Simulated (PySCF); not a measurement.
The second ionisation energy along the halogens

All values are computed (PySCF 2.14, energy differences of UHF-based or UKS calculations, no spin-orbit coupling). Values in eV. The last column holds reference values (NIST; (s) semi-empirical, (t) theoretical, else measured). Unmarked ones compare directly (S terms, centres of terms, or small fine structure); those marked * lie between the lowest fine-structure levels and include a spin-orbit shift.

```
                                 element                                   configurations  SCS-MP2 (valence)  CCSD (valence)  CCSD(T) (valence)     LDA     PBE    PBE0           reference
     F (aug-cc-pwCVTZ, non-relativistic)                      [He] 2s2 2p4 → [He] 2s2 2p3             34.747          34.667             34.696  35.263  35.422  35.248              34.950
    Cl (aug-cc-pwCVTZ, non-relativistic)                      [Ne] 3s2 3p4 → [Ne] 3s2 3p3             23.475          23.498             23.531  23.977  23.858  23.849              23.771
Br (aug-cc-pwCVTZ-PP with ECP10MDF, ECP)            [Ar] 3d10 4s2 4p4 → [Ar] 3d10 4s2 4p3             21.036          21.078             21.106  21.579  21.314  21.338              21.409
 I (aug-cc-pwCVTZ-PP with ECP28MDF, ECP)            [Kr] 4d10 5s2 5p4 → [Kr] 4d10 5s2 5p3             18.389          18.453             18.481  19.029  18.724  18.739              18.750
At (aug-cc-pwCVTZ-PP with ECP60MDF, ECP)  [Xe] 4f14 5d10 6s2 6p4 → [Xe] 4f14 5d10 6s2 6p3             17.367          17.426             17.453  18.070  17.733  17.733  17.88 ± 0.02 (s) *
```

```csv
method,elements,mean error (eV),mean absolute error (eV),largest error (eV)
SCS-MP2 (valence),4,-0.308,0.308,-0.372
CCSD (valence),4,-0.296,0.296,-0.330
CCSD(T) (valence),4,-0.266,0.266,-0.302
LDA,4,0.242,0.242,0.313
PBE,4,0.110,0.170,0.472
PBE0,4,0.074,0.114,0.298
```

For At a determinant mixes LS terms or the coupling is close to jj, so these rows are model values.

Errors include the incompleteness of the basis and the frozen core.

"Valence" correlates the outer s and p shells and, in groups 3 to 12 and the f block, the outer d or f shell, open or full, or the next shell where the ion has no valence electron left; the wider scheme adds the next inner shell.
